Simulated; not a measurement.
The gradient vanishes at this geometry of Al(Me)2 (point group C2v).

```xyz
9

Al    -0.0001    -0.7937     0.0000
C      1.7896     0.0624     0.0000
H      2.7420     0.5829     0.0000
H      1.8759    -1.0296     0.0000
H      0.9561     0.7803     0.0000
C     -1.7896     0.0629     0.0000
H     -2.7418     0.5836     0.0000
H     -1.8761    -1.0292     0.0000
H     -0.9559     0.7805     0.0000
```
Charge 0, spin multiplicity 2.

Task: Is this stationary point a minimum or a saddle point for PBE/def2-TZVP, unrestricted? Give the evidence from the Hessian.

Result: Saddle of order 5. Vibrational wavenumbers (cm⁻¹): 1599i, 1318i, 519i, 367i, 330i, 236 (the lowest ones). The lowest imaginary mode moves mainly H4, H8, H5, H9, H7. Stepping along it and relaxing lowers the energy by 112.2 kcal/mol: the bonds are kept (that point against this one: sorted bond angles differing by up to 63°), and the point group is then C2v (minimum). At the final point <S²> = 0.75. The drop is so large because both carbon atoms are planar four-coordinate at the saddle and become tetrahedral on relaxing.
